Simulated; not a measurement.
The seaborgium ion Sg2+ inside a hard spherical wall (all orbitals vanish at R), configuration held at [Rn] 5f14 6d3 7s1 and not refilled when levels cross. Calculated with a radial shooting solver on a logarithmic mesh with Libxc functionals: scalar-relativistic Kohn-Sham, LDA (Slater exchange, VWN5 correlation), spin-polarised, spherical densities, finite nucleus; open shells are filled with parallel spins first (spin-orbit coupling, left out, can overturn this in heavy ions); Fermi nuclear charge, rms radius 5.97 fm (estimated from 0.836 A^(1/3) + 0.57 fm). Eigenvalues in eV for spin up, with the zero of energy where the potential of the charges vanishes at infinity; a dash marks a level that is unbound or too diffuse for the functional's potential to be trusted. A positive occupied level is held by the wall or, in an anion where self-interaction has pushed it up, behind a barrier. The pressure on the wall is -dE/dV.

R (bohr)	E (hartree)	kinetic (hartree)	e(6p)	e(5f)	e(7s)	e(6d)	e(7p, empty)	e(7d, empty)	pressure (GPa)
free	-40434.4590	51202.378	-59.188	-48.152	-22.949	-21.340	-13.930	-6.581	0
15	-40434.4590	51202.378	-59.188	-48.152	-22.949	-21.340	-13.930	-6.579	< 0.0001
12	-40434.4590	51202.378	-59.188	-48.152	-22.949	-21.340	-13.930	-6.549	< 0.0001
7	-40434.4584	51202.388	-59.159	-48.121	-22.920	-21.313	-13.744	-4.692	0.0673
5	-40434.4238	51202.695	-58.466	-47.362	-22.011	-20.630	-11.158	3.279	6.13
3.5	-40433.9071	51205.660	-54.371	-42.669	-13.187	-15.366	5.576	33.677	197
1.5	-40370.6501	51461.726	100.99	74.524	387.66	199.30	503.98	619.40	216000

Cost: 7 timed runs behind this needed 0.3 to 0.36 s of wall time each (median 0.35 s), on one thread (processor not recorded).
